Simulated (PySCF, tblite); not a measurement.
Isomers of C7H11BO. Method: GFN2-xTB as coded in tblite; computed harmonic values from a numerical Hessian at the method's own geometry, unscaled. The method is semi-empirical: single wavenumbers can be off by several per cent or more. Modes of hydrogen on boron can be 10 to 20 % off. One conformer each.

Electronic energies: PBE0-D3(BJ)/def2-SVP at its own geometries (PySCF, gas phase).

```csv
SMILES,"electronic energy, lowest = 0 (kcal/mol)"
C#C[C@@H]1BCC[C@H]1OC,52.3
C#C[C@H]1CCCB1OC,3.7
CCCBc1ccco1,0.0
C#C[C@@H]1BCC[C@@H]1OC,51.2
C#CB1CCC[C@H]1OC,39.9
```

Task: How do GFN2-xTB zero-point energies change the relative energies?

Result: 
| SMILES | ZPE (kcal/mol) | of it from modes above 1550 cm⁻¹ | electronic (kcal/mol) | with ZPE, lowest = 0 (kcal/mol) | lowest mode (cm⁻¹) | rings |
| --- | --- | --- | --- | --- | --- | --- |
| CCCBc1ccco1 | 102.9 | 47.3 | 0.0 | 0.0 | 26 | 1 |
| C#C[C@H]1CCCB1OC | 103.0 | 50.6 | 3.7 | 3.8 | 57 | 1 |
| C#CB1CCC[C@H]1OC | 102.3 | 50.0 | 39.9 | 39.3 | 67 | 1 |
| C#C[C@@H]1BCC[C@@H]1OC | 101.1 | 49.8 | 51.2 | 49.3 | 58 | 1 |
| C#C[C@@H]1BCC[C@H]1OC | 100.9 | 49.8 | 52.3 | 50.3 | 61 | 1 |

The zero-point energies span 2.1 kcal/mol, from `C#C[C@@H]1BCC[C@H]1OC` to `C#C[C@H]1CCCB1OC`. The order is unchanged.

Task: And how do the electronic energies of GFN2-xTB itself compare?

Result: `CCCBc1ccco1` 0.0; `C#C[C@H]1CCCB1OC` 10.1; `C#CB1CCC[C@H]1OC` 44.7; `C#C[C@@H]1BCC[C@@H]1OC` 43.7; `C#C[C@@H]1BCC[C@H]1OC` 42.3 kcal/mol, lowest = 0. Against the energies above, taken from the same isomer `CCCBc1ccco1`, the largest difference is 10.0 kcal/mol. The two levels were optimised apart and needn't hold the same conformer.

Task: What do entropy and thermal enthalpy add at 298.15 K and 1 bar (rigid rotor, harmonic oscillator, one conformer each)?

Result: 
```csv
SMILES,point group,symmetry number,S (cal/(mol K)),H − H(0) (kcal/mol),ZPE + H − H(0) − TS (kcal/mol)
CCCBc1ccco1,C1,1,98.2,6.62,80.3
C#C[C@H]1CCCB1OC,C1,1,98.9,6.98,80.5
C#CB1CCC[C@H]1OC,C1,1,97.9,6.93,80.0
C#C[C@@H]1BCC[C@@H]1OC,C1,1,97.3,6.95,79.0
C#C[C@@H]1BCC[C@H]1OC,C1,1,97.5,6.93,78.8
```

Wall time of the runs with 20 atoms in the input: PBE0-D3(BJ)/def2-SVP geometry optimisation in PySCF (5 runs), 1.9 to 4.8 min each. They ran on one thread of Arm Neoverse N1 or Arm Neoverse V1. The hosts were shared with other jobs, which can slow a run.
